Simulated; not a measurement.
Consider the ligand exchange at a B–C bond: `OBCCO` + `C=C(N)S` → `C=C(N)SBO` + ethanol.

Gas-phase electronic energies from the program, PBE0-D4/def2-TZVP geometries. CCSD(T)/CBS adds triple-zeta CCSD(T) − MP2 to the extrapolated MP2 energy (def2 sets, frozen cores). DFT in def2-TZVPP. B3LYP here is the variant with VWN-RPA as its local correlation; programs differ in this. Each species was taken in one conformer, which may not be the lowest.

`OBCCO`:

Z-matrix (Å, degrees):
```
C
B 1 1.564
C 1 1.518 2 114.9
H 1 1.101 2 106.0 3 118.8
H 1 1.097 2 110.6 3 -126.5
O 2 1.355 1 119.1 3 144.3
H 2 1.207 1 121.7 3 -37.2
O 3 1.413 1 113.5 2 170.5
H 3 1.093 1 110.1 2 52.4
H 3 1.100 1 110.1 2 -65.2
H 6 0.960 2 113.3 1 177.5
H 8 0.961 3 108.1 1 56.2
```

`C=C(N)S`:

```xyz
9

C     0.380    0.392    1.061
C     0.046   -0.143   -0.115
N    -1.185   -0.695   -0.424
S     1.171   -0.354   -1.465
H    -0.372    0.543    1.827
H     1.400    0.659    1.294
H    -1.535   -0.474   -1.343
H    -1.881   -0.595    0.299
H     1.976    0.666   -1.134
```

`C=C(N)SBO`:

Z-matrix (Å, degrees):
```
C
C 1 1.331
H 1 1.080 2 120.9
H 1 1.085 2 120.9 3 -179.4
N 2 1.404 1 124.3 3 172.7
S 2 1.771 1 120.9 3 -4.8
H 5 1.012 2 112.9 1 134.5
H 5 1.012 2 112.8 1 7.8
B 6 1.827 2 103.4 1 132.2
O 9 1.341 6 124.9 2 6.1
H 9 1.195 6 114.6 2 -174.2
H 10 0.976 9 111.4 6 5.4
```

`CCO`:

Z-matrix (Å, degrees):
```
C
C 1 1.513
H 1 1.092 2 110.6
H 1 1.093 2 110.8 3 120.4
H 1 1.095 2 111.1 3 -120.1
O 2 1.413 1 112.9 3 56.8
H 2 1.099 1 110.2 3 -178.8
H 2 1.093 1 110.3 3 -60.9
H 6 0.961 2 108.2 1 58.8
```

**Question.** Is it downhill or uphill in electronic energy at CCSD(T)/CBS, and by how much? (An estimate is asked.)

**Answer.** The program gave: Downhill: ΔE = -22.1 kcal/mol.

**Question.** What do these levels give: r2SCAN-D4, ωB97M-V, B2PLYP, PBE, PBE0, B3LYP, SCS-MP2/def2-TZVPP, HF/def2-QZVPP, SCS-MP2/def2-QZVPP, HF/CBS(def2), MP2/CBS(def2), CCSD/CBS(def2)? (Best estimate.)

**Answer.** The calculation gave: r2SCAN-D4 -22.9, ωB97M-V -21.3, B2PLYP -21.8, PBE -22.4, PBE0 -21.8, B3LYP -20.8, SCS-MP2/def2-TZVPP -22.1, HF/def2-QZVPP -18.3, SCS-MP2/def2-QZVPP -21.9, HF/CBS(def2) -18.3, MP2/CBS(def2) -23.1, CCSD/CBS(def2) -21.0 kcal/mol.

Largest T1 diagnostic among the species: 0.013.

In def2-TZVPP, CCSD(T) changes the Hartree–Fock value by −3.7 kcal/mol (the triples alone add −1.1 kcal/mol) and MP2 changes it by −4.6 kcal/mol. The D4 term adds −1.5 kcal/mol with B3LYP and −0.8 kcal/mol with PBE0; it sums over pairs of atoms, weighted by their polarisabilities, and B3LYP, whose exchange is more repulsive, gets the larger term.

Wall-clock times of runs on species here (9 to 12 atoms): PBE0-D4/def2-TZVPP single point (4 runs), 2.2 to 3.9 s each on 2 to 4 threads; r2SCAN-D4/def2-TZVPP single point (4 runs), 3.2 to 6 s each on 2 to 4 threads; wB97M-V/def2-TZVPP single point (4 runs), 7 to 14 s each on 2 to 4 threads; MP2/def2-QZVPP single point (4 runs), 15 to 33 s each on 2 to 4 threads; PBE0-D4/def2-TZVP vibrational analysis (2 runs), 63 s to 2 min each on 2 threads; CCSD(T)/def2-TZVPP single point (4 runs), 30 s to 5.2 min each on 2 to 4 threads. The processor was Arm Neoverse V1 (where recorded). Some hosts were shared with other jobs. The program was a development build.
